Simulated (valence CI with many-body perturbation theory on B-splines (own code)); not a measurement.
## Fm³⁷⁺: electric-dipole lines

Computed by configuration interaction combined with many-body perturbation theory (CI+MBPT): three valence electrons over a frozen Dirac-Fock core [Kr] 4d10 4f14, radial functions for each j: 11 s, 11 p, 10 d, 8 f, 5 g, 2 h, with the one-electron correlation potential Σ1 (screened to all orders), the two-electron term Σ2, the three-electron term Σ3, Breit, model QED; selected single and double excitations, second order for the rest, scaled by the run's own slope (own B-spline code, finite nucleus).

No measured spectrum was set against this ion. As an estimate, large intervals hold to a few tenths of a per cent, small ones and those within an open d or f shell to about a per cent. The list stops below the first excitations out of the core.

Lines 1 to 9 of 9 in falling wavelength, among levels below 2063700 cm⁻¹, chosen from the strongest by gf and those to the six lowest levels. Wavelengths and rates use the calculated energies. Electric multipoles are in the length gauge, E1 and E2 with the static RPA response of the core. Weak lines are less certain than strong ones. Lines between different terms over intervals too small for the method are left out, as are lines whose strength nearly cancels. The highest levels of a list are the least certain.

Levels are named by their leading jj configuration (3d3/2^4 stands for four electrons in 3d with j = 3/2), which in mixed levels can hold well under half, so a name can repeat and another be missing. Letters in brackets count levels of one name in rising energy.

```json
{"λ vac (Å)": "298.2", "Upper": "(5s^2 5p3/2) J=3/2", "Lower": "(5s 5p1/2^2) J=1/2", "A (s⁻¹)": "1.15e+07", "S (a.u.) with core polarisation": "6.03e-04", "S without": "7.03e-04"}
{"λ vac (Å)": "165.6", "Upper": "(5s 5p1/2 5p3/2) J=3/2 [a]", "Lower": "(5s^2 5p3/2) J=3/2", "A (s⁻¹)": "3.17e+09", "S (a.u.) with core polarisation": "2.84e-02", "S without": "3.35e-02"}
{"λ vac (Å)": "152.8", "Upper": "(5s 5p1/2 5p3/2) J=5/2", "Lower": "(5s^2 5p3/2) J=3/2", "A (s⁻¹)": "1.77e+10", "S (a.u.) with core polarisation": "1.88e-01", "S without": "2.21e-01"}
{"λ vac (Å)": "146.3", "Upper": "(5s 5p1/2^2) J=1/2", "Lower": "(5s^2 5p1/2) J=1/2", "A (s⁻¹)": "4.01e+10", "S (a.u.) with core polarisation": "1.24e-01", "S without": "1.45e-01"}
{"λ vac (Å)": "139.2", "Upper": "(5s 5p1/2 5p3/2) J=3/2 [b]", "Lower": "(5s^2 5p3/2) J=3/2", "A (s⁻¹)": "2.51e+10", "S (a.u.) with core polarisation": "1.34e-01", "S without": "1.57e-01"}
{"λ vac (Å)": "138.1", "Upper": "(5s 5p1/2 5p3/2) J=1/2", "Lower": "(5s^2 5p3/2) J=3/2", "A (s⁻¹)": "3.02e+10", "S (a.u.) with core polarisation": "7.84e-02", "S without": "9.22e-02"}
{"λ vac (Å)": "61.62", "Upper": "(5s 5p1/2 5p3/2) J=3/2 [a]", "Lower": "(5s^2 5p1/2) J=1/2", "A (s⁻¹)": "1.03e+10", "S (a.u.) with core polarisation": "4.74e-03", "S without": "5.50e-03"}
{"λ vac (Å)": "57.56", "Upper": "(5s 5p1/2 5p3/2) J=3/2 [b]", "Lower": "(5s^2 5p1/2) J=1/2", "A (s⁻¹)": "8.04e+11", "S (a.u.) with core polarisation": "3.03e-01", "S without": "3.51e-01"}
{"λ vac (Å)": "57.37", "Upper": "(5s 5p1/2 5p3/2) J=1/2", "Lower": "(5s^2 5p1/2) J=1/2", "A (s⁻¹)": "1.27e+12", "S (a.u.) with core polarisation": "2.36e-01", "S without": "2.74e-01"}
```

The calculation behind this needed 1.7 min (wall time) on one thread of Arm Neoverse V1. The host was shared with other jobs.
